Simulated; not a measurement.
Neutral actinium, configuration [Rn] 6d0.75 7s2 7p0.25 (fractional occupations, a model configuration). Method: Dirac Kohn-Sham, Wu-Cohen GGA, spin-unpolarised, spherical densities, finite nucleus; open shells fill j = l - 1/2 first; Fermi nuclear charge, rms radius 5.6697 fm; computed with a radial shooting solver on a logarithmic mesh with Libxc functionals.

Unscreened Slater integrals over Kohn-Sham orbitals (eV). Large and small components are both included. Empty in this configuration: 6d5/2.

\begin{tabular}{lr}
integral & value \\ \hline
F0(7p1/2,7p1/2) & 4.4375 \\
F0(7p1/2,6d3/2) & 5.2269 \\
G1(7p1/2,6d3/2) & 1.8199 \\
F0(7p1/2,7s1/2) & 4.9398 \\
G1(7p1/2,7s1/2) & 3.0817 \\
F0(7p1/2,6p3/2) & 5.6025 \\
G2(7p1/2,6p3/2) & 0.31026 \\
F0(7p1/2,6d5/2) & 5.1631 \\
G3(7p1/2,6d5/2) & 1.3475 \\
F0(6d3/2,6d3/2) & 7.3005 \\
F2(6d3/2,6d3/2) & 3.7354 \\
F0(6d3/2,7s1/2) & 6.2818 \\
G2(6d3/2,7s1/2) & 2.4779 \\
F0(6d3/2,6p3/2) & 8.7827 \\
F2(6d3/2,6p3/2) & 3.9714 \\
G1(6d3/2,6p3/2) & 4.3042 \\
G3(6d3/2,6p3/2) & 2.6656 \\
F0(6d3/2,6d5/2) & 7.0977 \\
F2(6d3/2,6d5/2) & 3.6189 \\
G2(6d3/2,6d5/2) & 3.6118 \\
G4(6d3/2,6d5/2) & 2.3563 \\
F0(7s1/2,7s1/2) & 5.7275 \\
F0(7s1/2,6p3/2) & 7.0054 \\
G1(7s1/2,6p3/2) & 0.78472 \\
F0(7s1/2,6d5/2) & 6.1658 \\
G2(7s1/2,6d5/2) & 2.5932 \\
F0(6p3/2,6p3/2) & 11.972 \\
F2(6p3/2,6p3/2) & 6.5271 \\
F0(6p3/2,6d5/2) & 8.4243 \\
F2(6p3/2,6d5/2) & 3.6635 \\
G1(6p3/2,6d5/2) & 3.7829 \\
G3(6p3/2,6d5/2) & 2.3483 \\
F0(6d5/2,6d5/2) & 6.9118 \\
F2(6d5/2,6d5/2) & 3.5250 \\
F4(6d5/2,6d5/2) & 2.2969 \\
\end{tabular}

Time and hardware: the calculation behind this took 0.2 s of wall time on one thread (processor not recorded).
